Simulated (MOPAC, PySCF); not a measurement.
C₈H₇B, SMILES `B1C=c2ccccc2=C1`, neutral singlet in the gas phase. 

Z-matrix (Å, degrees):
```
C
C 1 1.3691
H 2 1.0992 1 123.08
C 1 1.4527 2 130.34 3 0.00
C 4 1.3660 1 119.81 2 -179.99
H 4 1.1009 5 121.06 1 -179.99
H 5 1.1010 4 120.09 6 0.01
C 5 1.4681 7 118.03 4 180.00
C 8 1.3660 5 121.87 7 180.00
H 9 1.1009 8 121.06 5 179.99
H 8 1.1010 9 120.09 10 -0.02
C 9 1.4526 10 119.13 8 179.99
C 12 1.3691 9 130.34 10 0.00
H 13 1.0992 12 123.08 9 -0.01
B 13 1.5884 14 131.03 12 179.86
H 15 1.2156 13 127.24 14 -0.15
```
Charge 0, spin multiplicity 1.

All levels are single points at this geometry (PBE-D3(BJ)/def2-SVP); Pople sets use spherical d functions. Orbital energies aren't observables, and empty levels follow the basis.

M06-2X/6-31G* in PySCF gives HOMO (eV) = -6.35.

Task: Estimate the HOMO (eV) from each of these levels: PBE-D3(BJ)/def2-TZVP in PySCF; B3LYP/3-21G in PySCF; HF/3-21G in PySCF; HF/STO-3G in PySCF; PM7 in MOPAC.

Result: 
```
level                          HOMO (eV)
-----------------------------  ---------
PBE-D3(BJ)/def2-TZVP in PySCF      -4.78
B3LYP/3-21G in PySCF               -5.16
HF/3-21G in PySCF                  -7.12
HF/STO-3G in PySCF                 -5.11
PM7 in MOPAC                       -8.42
```
